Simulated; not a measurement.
Problem. Coulomb parameter of the 4f shell of the neodymium ion Nd2+ in the model configuration [Xe] 4f3 6p1, as a second difference U = [E(n + 0.5) + E(n - 0.5) - 2 E(n)] / (0.5)^2 with all orbitals relaxed. "Bare": the charge of the atom changes with n. "Screened": the 6p shell takes up the change at fixed total charge, which measures U(4f,4f) + U(6p,6p) - 2 U(4f,6p). Calculated with a radial shooting solver on a logarithmic mesh with Libxc functionals: scalar-relativistic Kohn-Sham, SCAN, spin-unpolarised, spherical densities, finite nucleus; meta-GGA in the generalised Kohn-Sham scheme; Fermi nuclear charge, rms radius 4.9123 fm. Estimate both.

Solution. U(bare) = 16.552 eV, U(screened by 6p) = 7.934 eV, against the Slater integral F0(4f,4f) = 25.873 eV with frozen orbitals.

Run times: 5 timed runs behind this took 0.17 to 0.19 s of wall time each (median 0.18 s), on one thread (processor not recorded).
